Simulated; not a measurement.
[V(NH3)4(mal)]+ (C3H14N4O4V⁺): single points at one geometry.

```yaml
crystal:
  periodic: [false, false, false]
  atoms:
    - {symbol: V, position_ang: [-0.327734, -0.332111, -0.186196]}
    - {symbol: N, position_ang: [0.005164, 0.013528, 1.960629]}
    - {symbol: H, position_ang: [-0.522498, -0.519251, 2.667039]}
    - {symbol: H, position_ang: [-0.161908, 1.014093, 2.176295]}
    - {symbol: H, position_ang: [1.007506, -0.140376, 2.178894]}
    - {symbol: N, position_ang: [-0.562159, -0.578790, -2.336239]}
    - {symbol: H, position_ang: [0.382654, -0.794552, -2.692335]}
    - {symbol: H, position_ang: [-0.776715, 0.364550, -2.696986]}
    - {symbol: H, position_ang: [-1.212141, -1.230622, -2.798131]}
    - {symbol: O, position_ang: [1.531537, -0.358659, -0.505549]}
    - {symbol: C, position_ang: [2.281841, 0.539639, 0.169994]}
    - {symbol: O, position_ang: [3.036424, 0.223524, 1.070102]}
    - {symbol: C, position_ang: [1.975571, 1.989676, -0.225775]}
    - {symbol: C, position_ang: [0.520145, 2.290894, 0.156421]}
    - {symbol: O, position_ang: [0.192747, 3.057478, 1.041833]}
    - {symbol: O, position_ang: [-0.368109, 1.525017, -0.514976]}
    - {symbol: H, position_ang: [2.098760, 2.105819, -1.321785]}
    - {symbol: H, position_ang: [2.650303, 2.673045, 0.316943]}
    - {symbol: N, position_ang: [-2.518900, -0.228532, 0.147684]}
    - {symbol: H, position_ang: [-2.897986, -0.499306, 1.067293]}
    - {symbol: H, position_ang: [-3.143370, -0.664638, -0.546692]}
    - {symbol: H, position_ang: [-2.673807, 0.790775, 0.070344]}
    - {symbol: N, position_ang: [-0.208757, -2.521286, 0.160768]}
    - {symbol: H, position_ang: [0.814548, -2.665274, 0.128757]}
    - {symbol: H, position_ang: [-0.604921, -3.149131, -0.554232]}
    - {symbol: H, position_ang: [-0.518196, -2.905509, 1.065901]}
basis:
  gaussian: {orbitals: def2-TZVP, initial_orbitals: start.molden}
total_charge: 1
magnetization: {spin_polarized: true, initial_magnetization: 2}
hamiltonian: {xc: pbe}
correlation: {method: rpa}
scf: {omitted_lower_state_checks: [starts]}
```

The file start.molden holds the orbitals of an earlier run on this structure, at another level or in another basis.

```sh
$ dft run in.yaml --threads 2 --pin off --events-out ev --progress --plain --max-ram 32768MiB --backend cuda --devices 0, --max-vram 18GiB
```

Output, abridged:

```
Functional definition: PBE
3315 factors; integrals over basis functions are off by at most 1.5e-3 eV
mean field evaluation 1: about -43156.8254 eV, gradient 1.2e1 eV
mean field evaluation 2: about -43157.2769 eV, gradient 5.6e-1 eV
mean field evaluation 4: about -43157.2596 eV, gradient 1.2e-2 eV
mean field evaluation 8: about -43157.2596 eV, gradient 1.4e-6 eV
mean field -43157.25959930 eV, -1586.0000372331 hartree, gradient 1.5e-6 eV, S^2 2.015987; 0 other end points of the search recorded, 0 dependent functions left out
16 core orbitals not correlated: weight in the atoms' cores, before any rotation towards them, 1.000 or more for the frozen orbitals, at most 0.000 for the correlated occupied ones
reference -43047.76613532 eV, -1581.9762266493 hartree; 42, 40 occupied and 412, 414 virtual orbitals, 3315 factors
Total energy: -43160.97686164 eV, -1586.1366441042 hartree
Checks for a lower state left out: starts
```

Run time 14 s (2 threads of AMD EPYC 7R13 on a shared host and a share (18 GiB) of an NVIDIA H100 80GB HBM3), peak host memory 2.8 GiB.

As the first input, with `gaussian: {orbitals: def2-TZVP, fitting: {mean_field: def2-universal-jkfit}, initial_orbitals: start.molden}`, `hamiltonian: {xc: pbe0, dispersion: d4}`, `output: {forces: true, orbitals: {seedname: orbitals}}` and without the key `correlation` (abridged; 12 s):

```
Functional definition: PBE0
mean field -43157.83552869 eV, -1586.0212022478 hartree, gradient 2.2e-5 eV, S^2 2.012269
Total energy: -43158.48750832 eV, -1586.0451620571 hartree
Atom 0 force     0.121277     0.114636    -0.034804 eV/Å
Atom 1 force     0.191751     0.194472     0.654802 eV/Å
Atom 2 force     0.306801     0.310083    -0.432139 eV/Å
Atom 3 force     0.073274    -0.577250    -0.140128 eV/Å
Atom 4 force    -0.578671     0.066083    -0.141095 eV/Å
Atom 5 force     0.032411     0.029342    -0.713637 eV/Å
Atom 6 force    -0.550197     0.107137     0.229177 eV/Å
Atom 7 force     0.106192    -0.549449     0.231313 eV/Å
Atom 8 force     0.393219     0.394303     0.287166 eV/Å
Atom 9 force     0.377935     0.507209     0.495694 eV/Å
Atom 10 force     0.126634    -0.538219     0.462162 eV/Å
Atom 11 force    -0.853505     0.412255    -1.068816 eV/Å
Atom 12 force     0.222123     0.227401     0.042267 eV/Å
Atom 13 force    -0.535700     0.135340     0.456416 eV/Å
Atom 14 force     0.424658    -0.871687    -1.052717 eV/Å
Atom 15 force     0.498056     0.390497     0.490337 eV/Å
Atom 16 force    -0.069288    -0.066659     0.540171 eV/Å
Atom 17 force    -0.339144    -0.342986    -0.270822 eV/Å
Atom 18 force    -0.690590     0.166329     0.073061 eV/Å
Atom 19 force     0.253362     0.150052    -0.545480 eV/Å
Atom 20 force     0.394528     0.246439     0.407643 eV/Å
Atom 21 force     0.097423    -0.564746     0.047059 eV/Å
Atom 22 force     0.170190    -0.686560     0.078092 eV/Å
Atom 23 force    -0.567465     0.093459     0.021381 eV/Å
Atom 24 force     0.220937     0.395786     0.419361 eV/Å
Atom 25 force     0.173787     0.256736    -0.536464 eV/Å
Dipole moment:    -1.851740    -1.874235    -0.513054 e Å
Checks for a lower state left out: starts
```

First input, but with `gaussian: {orbitals: def2-SVP, initial_orbitals: start.molden}`, `hamiltonian: {xc: {text: "exchange = 0.50*pbe_x + 0.50*exact_x\ncorrelation = pbe_c"}}`, `output: {orbitals: {seedname: orbitals}}` and without the key `correlation` (abridged; 8 s):

```
Functional definition: unnamed
mean field -43136.15942594 eV, -1585.2246201642 hartree, gradient 6.8e-6 eV, S^2 2.009841
Total energy: -43136.15946305 eV, -1585.2246215282 hartree
Checks for a lower state left out: starts
```

First input, but with `gaussian: {orbitals: def2-TZVP, fitting: {mean_field: def2-universal-jkfit}, initial_orbitals: start.molden}`, `hamiltonian: {xc: {name: r2SCAN0}, dispersion: d4}`, `output: {orbitals: {seedname: orbitals}}` and without the key `correlation` (abridged; 8.5 s):

```
Functional definition: r2SCAN0
mean field -43169.96493423 eV, -1586.4669496796 hartree, gradient 1.7e-5 eV, S^2 2.012436
Total energy: -43170.21643585 eV, -1586.4761921939 hartree
Checks for a lower state left out: starts
```

As the first input, with `gaussian: {orbitals: def2-TZVP, fitting: {mean_field: def2-universal-jkfit}, initial_orbitals: start.molden}`, `hamiltonian: {xc: pbe, dispersion: d4}`, `output: {orbitals: {seedname: orbitals}}` and without the key `correlation` (abridged; 7.5 s):

```
Functional definition: PBE
mean field -43157.26743566 eV, -1586.0003252138 hartree, gradient 1.1e-5 eV, S^2 2.015986
Total energy: -43158.01887089 eV, -1586.0279399493 hartree
Checks for a lower state left out: starts
```

Geometry: PBE-D4/def2-SVP.

Correlated methods freeze 16 core orbitals; core or outer-core shells of V are correlated, in sets that lack core-valence functions. Single mean-field runs in def2-TZVP are fitted with def2-universal-jkfit.
